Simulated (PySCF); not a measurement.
Compound: Cu(py)H, C₅H₆CuN (singlet state).
Cartesian coordinates in Å at the PBE0-D3(BJ)/def2-SVP level; atoms count from 1:
```
atom  x, y, z in Å
Cu1   -0.019    0.003   -2.877
N2    -0.001   -0.003   -0.930
C3     0.787   -0.849   -0.253
C4     0.826   -0.885    1.136
C5     0.015   -0.008    1.852
C6    -0.804    0.871    1.149
C7    -0.782    0.840   -0.241
H8     1.407   -1.520   -0.854
H9     1.485   -1.593    1.642
H10    0.022   -0.010    2.944
H11   -1.457    1.577    1.665
H12   -1.409    1.512   -0.832
H13   -0.040    0.013   -4.380
```

The closed-shell ground state was solved at several levels (PySCF, density fitting, gas phase, non-relativistic).

```json
{"level": "PBE/pcSseg-1 (pcSseg-2 on Cu)", "basis functions": "205", "total energy (Eh)": "-1888.8884", "HOMO (eV)": "-4.47", "LUMO (eV)": "-2.76", "gap (eV)": "1.71", "dipole (D)": "7.12"}
{"level": "PBE/pcJ-1 (pcSseg-1 on Cu)", "basis functions": "267", "total energy (Eh)": "-1888.7073", "HOMO (eV)": "-4.38", "LUMO (eV)": "-2.71", "gap (eV)": "1.67", "dipole (D)": "7.02"}
{"level": "PBE0/pcSseg-1 (pcSseg-2 on Cu)", "basis functions": "205", "total energy (Eh)": "-1888.8859", "HOMO (eV)": "-5.50", "LUMO (eV)": "-1.96", "gap (eV)": "3.54", "dipole (D)": "7.91"}
{"level": "B3LYP/pcSseg-1 (pcSseg-2 on Cu)", "basis functions": "205", "total energy (Eh)": "-1889.4949", "HOMO (eV)": "-5.36", "LUMO (eV)": "-2.12", "gap (eV)": "3.24", "dipole (D)": "7.79"}
```

Q: What might CAM-B3LYP/def2-SVPD (202 basis functions) give for the same quantities?

A: Total energy -1888.9830 Eh, HOMO -6.87 eV, LUMO -0.92 eV, gap 5.95 eV, dipole 8.27 D.

Q: Over all these levels, which gives the widest orbital gap and which the narrowest?

A: CAM-B3LYP/def2-SVPD (range-separated hybrid) has the widest, 5.95 eV, and PBE/pcJ-1 (pcSseg-1 on Cu) (GGA) the narrowest, 1.67 eV. Functional and basis both differ between the two, so the spread mixes both effects.

Q: In the pcSseg-1 (pcSseg-2 on Cu) basis, how does the gap go with the fixed share of exact exchange?

A: PBE (0 %) 1.71 eV; B3LYP (20 %) 3.24 eV; PBE0 (25 %) 3.54 eV. Each rise in the share widens the gap here.

Q: How far do the dipole and the HOMO energy spread over the levels?

A: The dipole runs from 7.02 to 8.27 D (mean 7.62 D) and the HOMO from -6.87 to -4.38 eV.

Wall-clock times with 13 atoms in the input: B3LYP/pcSseg-1 Cu:pcSseg-2 NMR shielding, 35 s; PBE0/pcSseg-1 Cu:pcSseg-2 NMR shielding, 48 s; PBE/pcSseg-1 Cu:pcSseg-2 NMR shielding, 53 s; PBE/pcJ-1 Cu:pcSseg-1 indirect spin-spin coupling, 65 s; TDDFT CAM-B3LYP/def2-SVPD, 77 s. They ran on one thread of Arm Neoverse V1. Each time covers all that its run computed. The hosts were shared with other jobs, which can slow a run.
